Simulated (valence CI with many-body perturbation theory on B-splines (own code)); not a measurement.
**No LXXXVII: E2, M1, M2 decay**

Computed by configuration interaction combined with many-body perturbation theory (CI+MBPT): six valence electrons over a frozen Dirac-Fock core [Ne], radial functions for each j: 9 s, 9 p, 8 d, 6 f, 3 g, 1 h, with the one-electron correlation potential Σ1, the two-electron term Σ2, the three-electron term Σ3, Breit, model QED; selected CI, second order for the rest, scaled by the run's own slope (own B-spline code, finite nucleus).

No measured spectrum was set against this ion. As an estimate, large intervals hold to a few tenths of a per cent, small ones and those within an open d or f shell to about a per cent. Among the levels kept, up to 1400 cm⁻¹ of a level comes from second order outside the variational space, and about a tenth of that is noise between levels of different J, which matters for small intervals.

Lines 1 to 46 of 46 in falling wavelength, among levels below 20285 × 10³ cm⁻¹, chosen from the decays that carry over 1 % of a level's rate. Wavelengths and rates use the calculated energies. Electric multipoles are in the length gauge with retardation, E1 and E2 with the static RPA response of the core. M1 uses the relativistic operator with retardation. S is in atomic units (e²a₀⁴ for E2 and M2, e²a₀⁶ for E3), for M1 in squared Bohr magnetons. Weak lines are less certain than strong ones. Lines between different terms over intervals too small for the method are left out, as are lines whose strength nearly cancels. The highest levels of a list are the least certain.

Levels are named by their leading jj configuration (3d3/2^4 stands for four electrons in 3d with j = 3/2), which in mixed levels can hold well under half, so a name can repeat and another be missing. Letters in brackets count levels of one name in rising energy.

| λ vac (nm) | Upper | Lower | Type | A (s⁻¹) | S (a.u.) |
| --- | --- | --- | --- | --- | --- |
| 2348 | (3s^2 3p1/2^2 3p3/2 3d3/2) J=0 | (3s^2 3p1/2^2 3p3/2 3d3/2) J=1 | M1 | 2.39e+00 | 1.15e+00 |
| 85.19 | (3s^2 3p1/2^2 3p3/2 3d3/2) J=0 | (3s^2 3p1/2^2 3p3/2 3d3/2) J=2 | E2 | 4.95e-01 | 1.98e-04 |
| 40.96 | (3s^2 3p1/2^2 3p3/2^2) J=0 | (3s^2 3p1/2^2 3p3/2^2) J=2 | E2 | 2.70e+01 | 2.78e-04 |
| 3.610 | (3s^2 3p1/2^2 3p3/2 3d5/2) J=4 | (3s^2 3p1/2^2 3p3/2 3d3/2) J=3 | M1 | 2.31e+08 | 3.62e+00 |
| 3.328 | (3s^2 3p1/2^2 3p3/2 3d3/2) J=0 | (3s^2 3p1/2^2 3p3/2^2) J=2 | M2 | 5.00e-01 | 1.82e-11 |
| 0.7324 | (3s^2 3p1/2 3p3/2^2 3d5/2) J=4 [a] | (3s^2 3p1/2^2 3p3/2 3d5/2) J=3 | M1 | 1.35e+10 | 1.77e+00 |
| 0.7321 | (3s^2 3p1/2 3p3/2^2 3d5/2) J=3 [a] | (3s^2 3p1/2^2 3p3/2 3d5/2) J=3 | M1 | 5.55e+09 | 5.65e-01 |
| 0.7249 | (3s^2 3p1/2 3p3/2^2 3d5/2) J=4 [b] | (3s^2 3p1/2^2 3p3/2 3d5/2) J=3 | M1 | 3.16e+09 | 4.01e-01 |
| 0.7249 | (3s^2 3p1/2 3p3/2^2 3d5/2) J=4 [b] | (3s^2 3p1/2^2 3p3/2 3d5/2) J=3 | E2 | 3.18e+08 | 5.11e-05 |
| 0.7234 | (3s^2 3p1/2 3p3/2^2 3d5/2) J=5 | (3s^2 3p1/2^2 3p3/2 3d5/2) J=3 | E2 | 1.32e+09 | 2.56e-04 |
| 0.7213 | (3s^2 3p1/2 3p3/2^2 3d5/2) J=3 [a] | (3s^2 3p1/2^2 3p3/2 3d5/2) J=2 | M1 | 2.18e+10 | 2.12e+00 |
| 0.7191 | (3s^2 3p1/2 3p3/2^2 3d3/2) J=2 [a] | (3s^2 3p1/2^2 3p3/2 3d3/2) J=1 | M1 | 6.73e+09 | 4.64e-01 |
| 0.7190 | (3s^2 3p1/2 3p3/2^3) J=1 | (3s^2 3p1/2^2 3p3/2^2) J=0 | M1 | 1.46e+10 | 6.03e-01 |
| 0.7188 | (3s^2 3p1/2 3p3/2^2 3d3/2) J=2 [a] | (3s^2 3p1/2^2 3p3/2 3d3/2) J=3 | M1 | 5.80e+09 | 3.99e-01 |
| 0.7183 | (3s^2 3p1/2 3p3/2^2 3d5/2) J=2 [a] | (3s^2 3p1/2^2 3p3/2 3d5/2) J=1 | M1 | 2.40e+10 | 1.65e+00 |
| 0.7181 | (3s^2 3p1/2 3p3/2^2 3d3/2) J=0 | (3s^2 3p1/2^2 3p3/2 3d3/2) J=1 | M1 | 4.40e+10 | 6.05e-01 |
| 0.7157 | (3s^2 3p1/2 3p3/2^2 3d5/2) J=4 [a] | (3s^2 3p1/2^2 3p3/2 3d5/2) J=4 | M1 | 2.99e+10 | 3.66e+00 |
| 0.7157 | (3s^2 3p1/2 3p3/2^2 3d5/2) J=4 [a] | (3s^2 3p1/2^2 3p3/2 3d5/2) J=4 | E2 | 8.44e+08 | 1.27e-04 |
| 0.7154 | (3s^2 3p1/2 3p3/2^2 3d5/2) J=3 [a] | (3s^2 3p1/2^2 3p3/2 3d5/2) J=4 | M1 | 1.04e+10 | 9.87e-01 |
| 0.7154 | (3s^2 3p1/2 3p3/2^2 3d5/2) J=3 [a] | (3s^2 3p1/2^2 3p3/2 3d5/2) J=4 | E2 | 1.29e+09 | 1.51e-04 |
| 0.7145 | (3s^2 3p1/2 3p3/2^2 3d5/2) J=3 [b] | (3s^2 3p1/2^2 3p3/2 3d5/2) J=1 | E2 | 1.63e+09 | 1.89e-04 |
| 0.7144 | (3s^2 3p1/2 3p3/2^2 3d3/2) J=3 [a] | (3s^2 3p1/2^2 3p3/2 3d3/2) J=3 | M1 | 2.65e+10 | 2.51e+00 |
| 0.7143 | (3s^2 3p1/2 3p3/2^2 3d5/2) J=4 [b] | (3s^2 3p1/2^2 3p3/2 3d5/2) J=2 | E2 | 1.92e+09 | 2.87e-04 |
| 0.7138 | (3s^2 3p1/2 3p3/2^3) J=2 | (3s^2 3p1/2^2 3p3/2^2) J=0 | E2 | 1.18e+09 | 9.79e-05 |
| 0.7133 | (3s^2 3p1/2 3p3/2^2 3d3/2) J=2 [a] | (3s^2 3p1/2^2 3p3/2 3d3/2) J=2 | M1 | 2.32e+10 | 1.56e+00 |
| 0.7123 | (3s^2 3p1/2 3p3/2^2 3d3/2) J=0 | (3s^2 3p1/2^2 3p3/2 3d3/2) J=2 | E2 | 1.22e+09 | 1.99e-05 |
| 0.7109 | (3s^2 3p1/2 3p3/2^2 3d3/2) J=4 | (3s^2 3p1/2^2 3p3/2 3d3/2) J=3 | M1 | 7.37e+09 | 8.84e-01 |
| 0.7109 | (3s^2 3p1/2 3p3/2^2 3d3/2) J=4 | (3s^2 3p1/2^2 3p3/2 3d3/2) J=3 | E2 | 3.04e+09 | 4.44e-04 |
| 0.7105 | (3s^2 3p1/2 3p3/2^2 3d5/2) J=1 | (3s^2 3p1/2^2 3p3/2 3d5/2) J=2 | M1 | 3.00e+10 | 1.19e+00 |
| 0.7085 | (3s^2 3p1/2 3p3/2^2 3d5/2) J=4 [b] | (3s^2 3p1/2^2 3p3/2 3d5/2) J=4 | M1 | 5.32e+09 | 6.31e-01 |
| 0.7085 | (3s^2 3p1/2 3p3/2^2 3d5/2) J=4 [b] | (3s^2 3p1/2^2 3p3/2 3d5/2) J=4 | E2 | 1.81e+09 | 2.59e-04 |
| 0.7071 | (3s^2 3p1/2 3p3/2^2 3d5/2) J=5 | (3s^2 3p1/2^2 3p3/2 3d5/2) J=4 | M1 | 7.46e+09 | 1.08e+00 |
| 0.7071 | (3s^2 3p1/2 3p3/2^2 3d5/2) J=5 | (3s^2 3p1/2^2 3p3/2 3d5/2) J=4 | E2 | 2.75e+09 | 4.77e-04 |
| 0.7070 | (3s^2 3p1/2 3p3/2^2 3d5/2) J=3 [b] | (3s^2 3p1/2^2 3p3/2 3d5/2) J=3 | M1 | 4.44e+08 | 4.07e-02 |
| 0.7066 | (3s^2 3p1/2 3p3/2^3) J=1 | (3s^2 3p1/2^2 3p3/2^2) J=2 | M1 | 3.80e+10 | 1.49e+00 |
| 0.7066 | (3s^2 3p1/2 3p3/2^3) J=1 | (3s^2 3p1/2^2 3p3/2^2) J=2 | E2 | 3.12e+09 | 1.47e-04 |
| 0.7055 | (3s^2 3p1/2 3p3/2^2 3d3/2) J=4 | (3s^2 3p1/2^2 3p3/2 3d3/2) J=2 | E2 | 1.33e+09 | 1.87e-04 |
| 0.7049 | (3s^2 3p1/2 3p3/2^2 3d5/2) J=2 [b] | (3s^2 3p1/2^2 3p3/2 3d5/2) J=3 | M1 | 3.23e+10 | 2.10e+00 |
| 0.7016 | (3s^2 3p1/2 3p3/2^3) J=2 | (3s^2 3p1/2^2 3p3/2^2) J=2 | M1 | 2.29e+10 | 1.46e+00 |
| 0.7016 | (3s^2 3p1/2 3p3/2^3) J=2 | (3s^2 3p1/2^2 3p3/2^2) J=2 | E2 | 4.43e+09 | 3.36e-04 |
| 0.7005 | (3s^2 3p1/2 3p3/2^2 3d5/2) J=2 [a] | (3s^2 3p1/2^2 3p3/2 3d5/2) J=2 | M1 | 5.15e+09 | 3.28e-01 |
| 0.6969 | (3s^2 3p1/2 3p3/2^2 3d5/2) J=3 [b] | (3s^2 3p1/2^2 3p3/2 3d5/2) J=2 | M1 | 1.41e+09 | 1.24e-01 |
| 0.6969 | (3s^2 3p1/2 3p3/2^2 3d5/2) J=3 [b] | (3s^2 3p1/2^2 3p3/2 3d5/2) J=2 | E2 | 4.89e+08 | 5.03e-05 |
| 0.6950 | (3s^2 3p1/2 3p3/2^2 3d5/2) J=2 [a] | (3s^2 3p1/2^2 3p3/2 3d5/2) J=4 | E2 | 2.63e+09 | 1.90e-04 |
| 0.6914 | (3s^2 3p1/2 3p3/2^2 3d5/2) J=3 [b] | (3s^2 3p1/2^2 3p3/2 3d5/2) J=4 | M1 | 1.95e+10 | 1.67e+00 |
| 0.6914 | (3s^2 3p1/2 3p3/2^2 3d5/2) J=3 [b] | (3s^2 3p1/2^2 3p3/2 3d5/2) J=4 | E2 | 1.09e+09 | 1.08e-04 |

Run time: the run behind this took 6.2 min (wall time) on one thread of Intel Xeon at 2.3 GHz. The host was shared, so the time is rough.
